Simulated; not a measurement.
I4+, configuration [Kr] 4d10 5s1.75 5p1 5d0.25 (fractional occupations, a model configuration). Method: non-relativistic Kohn-Sham, PBE, spin-polarised, spherical densities, point nucleus; open shells are filled with parallel spins first (spin-orbit coupling, left out, can overturn this in heavy ions); relativity is left out, which matters for an element this heavy; computed with a radial shooting solver on a logarithmic mesh with Libxc functionals.

Normalised radial functions P(r) = r R(r), r in bohr:

```
   r/bohr * 5p down, o 5d up, + 5d down (the largest magnitude, 0.809, reaches the edge; | marks zero, & curves that meet)
  0.00126                             &
 0.001941                             &
  0.00299                             &
 0.004642                             &
  0.00715                             &
  0.01101                             &*
  0.01696                             & *
  0.02613                             &  *
  0.04025                             |&   *
    0.062                             | &   *
  0.09627                             |   &
   0.1483                         *   |      &
   0.2284                    *        |     &
   0.3518                           *&|
   0.5419                   &         |            *
   0.8347                    &        |      *
    1.286            *                |     &
    1.996  *                          |                     &
    3.075                *            |                   &
    4.737                           * |     o+
    7.296                             &+
```

5p down (empty): eigenvalue -43.949 eV, 3 radial nodes at r = 0.123, 0.368, 0.961 bohr, <r> = 2.05 bohr, 90 % of the charge inside 2.94 bohr. 5d up: eigenvalue -29.250 eV, 2 radial nodes at r = 0.344, 1.12 bohr, <r> = 2.62 bohr, 90 % of the charge inside 3.79 bohr. 5d down (empty): eigenvalue -27.747 eV, 2 radial nodes at r = 0.343, 1.11 bohr, <r> = 2.65 bohr, 90 % of the charge inside 3.83 bohr.

The calculation behind this took 0.55 s (wall time) on one thread of Intel Xeon Platinum 8259CL. The host was shared with other jobs, which can slow a run.
